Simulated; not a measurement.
Isomers of C3H8Ge, relaxed with PBE0-D4/def2-TZVP; electronic energies, one conformer each and not always the lowest. Functionals use def2-TZVPP; CBS adds triple-zeta CCSD(T) − MP2 to the MP2 limit of def2-TZVPP and def2-QZVPP.

Outer-core shells of Ge are correlated without core-valence functions. Scalar relativity is left out up to krypton. Spin–orbit coupling is left out.

(1) Order them by energy at frozen-core CCSD(T)/CBS, lowest first. (Best estimate.)
A. `C1[CH2][GeH2][CH2]1`
B. `[CH3][GeH]1[CH2][CH2]1`
C. `C[CH]1[CH2][GeH2]1`
D. `C[CH](C)[GeH]`
E. `C=C[CH2][GeH3]`

(2) How do B3LYP-D4, ωB97M-V, r2SCAN-D4, B2PLYP place them (kcal/mol, against `C1[CH2][GeH2][CH2]1`)? (Estimate.)

## Answers

(1) A (0.0 kcal/mol), E (2.9 kcal/mol), B (6.7 kcal/mol), D (11.1 kcal/mol), C (12.8 kcal/mol).

(2) Computed: 
| isomer | B3LYP-D4 | ωB97M-V | r2SCAN-D4 | B2PLYP |
| --- | --- | --- | --- | --- |
| `C=C[CH2][GeH3]` | -0.8 | 3.1 | 2.5 | 0.6 |
| `[CH3][GeH]1[CH2][CH2]1` | 7.0 | 7.6 | 6.0 | 6.4 |
| `C[CH]1[CH2][GeH2]1` | 13.0 | 14.1 | 12.2 | 13.0 |
| `C[CH](C)[GeH]` | 6.3 | 9.8 | 12.8 | 9.9 |

B3LYP here is the variant with VWN-RPA as its local correlation; programs differ in this.

Wall-clock times of runs on species here (12 atoms): PBE0-D4/def2-TZVPP single point (5 runs), 2.1 to 3.6 s each; CCSD(T)/def2-TZVPP single point (5 runs), 94 s to 3.8 min each. They ran on 4 threads of various Arm Neoverse and Intel Xeon processors. The hosts were shared with other jobs. The program was a development build.
